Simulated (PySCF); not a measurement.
Geometry:
```
atom   x (Å)   y (Å)   z (Å)
 Nb1   0.214   0.098   0.420
  O2   0.395   0.449   2.124
  O3   1.764   0.063  -0.400
  O4  -0.895   1.486  -0.460
  H5  -0.565   1.773  -1.316
  O6  -0.646  -1.671   0.172
  H7  -0.267  -2.198  -0.538
```

Total charge -1.

Geometry: PBE0-D3(BJ)/def2-SVP; GIAO shifts from PySCF 2.14, gas phase, scalar relativity only through the core potential, averaged over equivalent atoms.

At B3LYP/pcSseg-1 (def2-TZVP on Nb) (118 basis functions, 7.4 s wall time on 1 thread of an Arm Neoverse V1, shared host):
| atoms | δ (ppm) |
| --- | --- |
| O2/O3 | 797.7 |
| O4/O6 | 145.1 |
| H5/H7 | 3.31 |

Chemical shifts δ = σref − σ; 17O (σ = 334.04 ppm) vs H2O; TMS for 1H (σ = 31.38 ppm), all at this level.

Estimate the result of repeating the calculation with PBE0/pcSseg-1 (def2-TZVP on Nb).

## Answers


| atoms | δ at PBE0/pcSseg-1 (def2-TZVP on Nb) | change |
| --- | --- | --- |
| O2/O3 | 794.4 | -3.3 |
| O4/O6 | 140.7 | -4.4 |
| H5/H7 | 3.24 | -0.07 |

References, each an isolated molecule treated in the same way: H2O for 17O (334.56 ppm); 1H (31.27 ppm) against TMS.

The largest change is at O4/O6 (oxygen bonded to Nb, H). Cost: 118 basis functions, 7.8 s wall time on 1 thread of an Arm Neoverse V1, shared host.

Nb is described by an effective core potential, so it has no shielding of its own here; spin–orbit effects on the atoms bonded to it, which can be large, are absent, and the values of these neighbours are rough. The averaged O atoms aren't alike in the static structure (σ from -474 to -453 ppm); the average presumes fast exchange among these sites. Unscaled 17O shifts of doubly bonded oxygen tend to come out too high, by tens of ppm or more. Experimental scales use liquid or dissolved standards, which lie at an offset from isolated H2O (liquid H2O: subtract about 36 ppm).
